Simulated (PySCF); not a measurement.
1-ethyl-1,4-cyclohexadiene, C8H12.
SMILES: `CCC1=CCC=CC1`

Torsions of this conformer, `[CH3:1][CH2:2][C:3]1=[CH:4][CH2:5][CH:6]=[CH:7][CH2:8]1`: C1–C2–C3–C4 116°.

The closed-shell ground state was solved at several levels (PySCF, density fitting, gas phase, non-relativistic). The structure is a single PBE0-D3(BJ)/def2-SVP conformer in the gas phase; no vibrational or solvent corrections.

| level | basis functions | total energy (Eh) | HOMO (eV) | LUMO (eV) | gap (eV) | dipole (D) |
| --- | --- | --- | --- | --- | --- | --- |
| PBE0/pcSseg-1 | 196 | -311.6262 | -6.48 | 0.46 | 6.94 | 0.25 |
| CAM-B3LYP/pcSseg-1 | 196 | -311.8247 | -7.76 | 1.65 | 9.41 | 0.23 |

Problem. Estimate the row for wB97X-D/def2-SVPD, a basis of 256 functions; the other rows only guide the guess.

Solution. Total energy -311.7347 Eh, HOMO -8.28 eV, LUMO 2.15 eV, gap 10.43 eV, dipole 0.25 D.

Problem. Over all these levels, which gives the widest orbital gap and which the narrowest?

Solution. wB97X-D/def2-SVPD (range-separated hybrid) has the widest, 10.43 eV, and PBE0/pcSseg-1 (global hybrid, 25 % exact exchange) the narrowest, 6.94 eV. Functional and basis both differ between the two, so the spread mixes both effects.

Problem. How far do the dipole and the HOMO energy spread over the levels?

Solution. The dipole runs from 0.23 to 0.25 D (mean 0.24 D) and the HOMO from -8.28 to -6.48 eV.

wB97X-D is run here without its empirical dispersion term; that term would change no orbital, density or response property at a fixed geometry.

Wall time of the runs with 20 atoms in the input: PBE0/pcSseg-1 NMR shielding, 47 s; CAM-B3LYP/pcSseg-1 NMR shielding, 60 s; TDDFT wB97X-D/def2-SVPD, 5.7 min. They ran on one thread (processor not recorded). Each time covers all that its run computed.
